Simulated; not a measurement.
Neutral roentgenium, 111 electrons, occupied as [Rn] 5f14 6d10 7s1 (a chosen configuration; the ground configuration is not known).

Method: scalar-relativistic Kohn-Sham, PBE, spin-polarised, spherical densities, finite nucleus; open shells are filled with parallel spins first (spin-orbit coupling, left out, can overturn this in heavy ions); Fermi nuclear charge, rms radius 6.05 fm (estimated from 0.836 A^(1/3) + 0.57 fm); computed with a radial shooting solver on a logarithmic mesh with Libxc functionals.

Energy parts (eV):
| part | energy |
|---|---|
| total | -1245768.69 |
| kinetic | 1635540.11 |
| electron-nucleus | -3308583.05 |
| Hartree | 445531.47 |
| exchange-correlation | -18257.22 |

Orbitals (lengths in bohr, moments of r in powers of bohr; r(max) is where P^2 peaks):
orbital,occ.,eigenvalue (eV),<r>,<1/r>,<r^4>,r(max)
1s up,1,-187480.3,0.009982,182.7,6.596e-08,0.005403
1s down,1,-187480.3,0.009982,182.7,6.596e-08,0.005403
2s up,1,-37987.11,0.04190,43.15,8.079e-06,0.03492
2s down,1,-37987.11,0.04190,43.15,8.079e-06,0.03492
2p up,3,-28732.35,0.04205,30.99,9.642e-06,0.03224
2p down,3,-28732.34,0.04205,30.99,9.642e-06,0.03224
3s up,1,-10147.85,0.1093,15.41,0.0002874,0.1010
3s down,1,-10147.84,0.1093,15.41,0.0002874,0.1010
3p up,3,-7675.368,0.1187,12.12,0.0004212,0.1092
3p down,3,-7675.361,0.1187,12.12,0.0004212,0.1092
3d up,5,-6143.154,0.1095,10.92,0.0003394,0.09050
3d down,5,-6143.148,0.1095,10.92,0.0003394,0.09050
4s up,1,-2876.116,0.2332,6.739,0.005375,0.2238
4s down,1,-2876.107,0.2332,6.739,0.005375,0.2238
4p up,3,-2075.800,0.2612,5.502,0.008655,0.2499
4p down,3,-2075.789,0.2612,5.502,0.008655,0.2499
4d up,5,-1492.651,0.2697,4.924,0.01054,0.2526
4d down,5,-1492.639,0.2697,4.924,0.01054,0.2526
4f up,7,-947.0542,0.2564,4.566,0.009657,0.2131
4f down,7,-947.0428,0.2564,4.566,0.009656,0.2131
5s up,1,-732.7575,0.4614,3.186,0.07851,0.4468
5s down,1,-732.7447,0.4614,3.186,0.07850,0.4468
5p up,3,-467.4464,0.5331,2.612,0.1429,0.5109
5p down,3,-467.4303,0.5331,2.612,0.1429,0.5109
5d up,5,-256.3561,0.6027,2.227,0.2478,0.5624
5d down,5,-256.3319,0.6026,2.227,0.2478,0.5624
5f up,7,-63.1196,0.7300,1.779,0.6565,0.6257
5f down,7,-63.0904,0.7299,1.779,0.6552,0.6256
6s up,1,-125.8110,0.9509,1.436,1.428,0.8908
6s down,1,-125.7853,0.9508,1.436,1.426,0.8909
6p up,3,-56.1270,1.200,1.095,3.830,1.085
6p down,3,-56.0556,1.198,1.097,3.793,1.085
6d up,5,-6.5372,1.867,0.7002,33.30,1.448
6d down,5,-6.1515,1.853,0.7063,32.63,1.441
7s up,1,-8.6093,2.569,0.4943,91.05,2.158
7s down,0,-7.9828,2.582,0.4935,94.63,2.151

The highest occupied level is 6d down at -6.152 eV. The configuration is held as typed, so some empty levels lie below it. The spin density at the nucleus is 1432 e/bohr^3 (1s 4, 2s 2, 3s 0, 4s -0, 5s 1, 6s 2, 7s 1423). The density falls to 0.001 e/bohr^3 at r = 4.35 bohr. Summed over all electrons, <r^2> = 78.25 bohr^2, which gives a Langevin (diamagnetic) susceptibility term of -62 x 10^-6 cm^3/mol. Spin moment in Bohr magnetons: 1. The electron density at the nucleus is 3.697e+07 e/bohr^3 (large components only).

Run time: the calculation behind this took 0.29 s of wall time on one thread (processor not recorded).
